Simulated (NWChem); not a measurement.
Isomers of C2H3NO2Si, each optimised at PBE0/def2-SVP with NWChem, gas phase unless a solvent is named. Flexible species stand in one conformer each, which need not be the lowest.  Relative energies count from the lowest isomer at each level and are electronic, without zero-point energy, on those geometries.

A: C1O[Si@@H](C=O)N=1
B: O=C=N[SiH2]C=O
C: O=C1N=C[SiH2]O1
D: O=C1C=N[SiH2]O1

| quantity | A | B | C | D |
|---|---|---|---|---|
| relative energy, PBE0/def2-SVP (kcal/mol) | 40.2 | ___ | 12.1 | 0.0 |
| relative energy, B3LYP/def2-SVP (kcal/mol) | 40.2 | ___ | 12.7 | 0.0 |
| highest harmonic frequency (cm⁻¹), PBE0/def2-SVP | 3155 | ___ | 3161 | 3138 |
| SMD solvation free energy in water, PBE0/def2-SVP (kcal/mol) | -5.7 | ___ | -7.1 | -5.1 |

### Question
Complete the blanks.

### Answer

- relative energy, PBE0/def2-SVP (kcal/mol), B: 15.5
- relative energy, B3LYP/def2-SVP (kcal/mol), B: 11.7
- highest harmonic frequency (cm⁻¹), PBE0/def2-SVP, B: 2856
- SMD solvation free energy in water, PBE0/def2-SVP (kcal/mol), B: 1.8
